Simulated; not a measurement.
Results of a calculation; reference values are marked as such.
Q: Isoelectronic series with 2 electrons, all held in the configuration [He], which need not be the ground one along the series. Code: a radial shooting solver on a logarithmic mesh with Libxc functionals. Model: scalar-relativistic Kohn-Sham, r2SCAN, spin-polarised, spherical densities, finite nucleus; meta-GGA in the generalised Kohn-Sham scheme; Fermi nuclear charge, rms radius of each element as measured or else 0.836 A^(1/3) + 0.57 fm. Total energies (hartree) and orbital eigenvalues (hartree):

| ion | E (hartree) | 1s |
|---|---|---|
| Cf96+ | -11203.2853 | -5536.861 |
| Es97+ | -11482.4870 | -5675.347 |
| Md99+ | -12057.8831 | -5960.742 |
| No100+ | -12354.6188 | -6107.918 |
| Lr101+ | -12657.1482 | -6257.966 |
| Rf102+ | -12966.4324 | -6411.358 |
| Db103+ | -13282.3008 | -6568.012 |
| Sg104+ | -13604.9635 | -6728.030 |

Estimate the row of Fm98+.

A: E (hartree) -11767.1664; 1s -5816.549.

Run times: 9 timed runs behind this took 0.03 s of wall time each, on one thread (processor not recorded).
